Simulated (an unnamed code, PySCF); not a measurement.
Dimer: HF (SMILES F) (first 2 atoms) with CHF3 (SMILES FC(F)F); geometry from B3LYP-D3(BJ)/def2-TZVP.
(charge 0, multiplicity 1):
```xyz
7

F      0.25024     0.23257    -0.14423
H     -0.02466     0.91422     0.42293
F     -0.17619     1.11912     2.43882
C      0.20809    -0.05605     3.00360
F     -0.83179    -0.53918     3.68690
F      1.20188     0.20667     3.85501
H      0.52625    -0.74926     2.22632
```

Monomers are frozen at their geometry in the pair; levels with a basis set take the counterpoise correction. Rows marked so take none.

Frozen-core correlation. CBS(a, b) extrapolates the correlation energy as X⁻³ and adds the Hartree–Fock energy of set b. Rows in 6-31G* carry no dispersion term and start afresh at each structure (6-31G* with six Cartesian d functions).

Codes used: unnamed code; PySCF for 6-31G* rows, the dispersion terms. Each number belongs to the level named beside it.

Q: Estimate the interaction energy that MP2/CBS(aug-cc-pVTZ, aug-cc-pVQZ) + ΔCCSD(T)/aug-cc-pVDZ returns for this input.

A: -3.1 kcal/mol

Q: What is the computed interaction energy (B3LYP/6-31G* (no counterpoise))?

A: -6.1 kcal/mol

Q: What is the computed interaction energy (revPBE-D3(BJ)/def2-TZVPPD)?

A: -2.1 kcal/mol
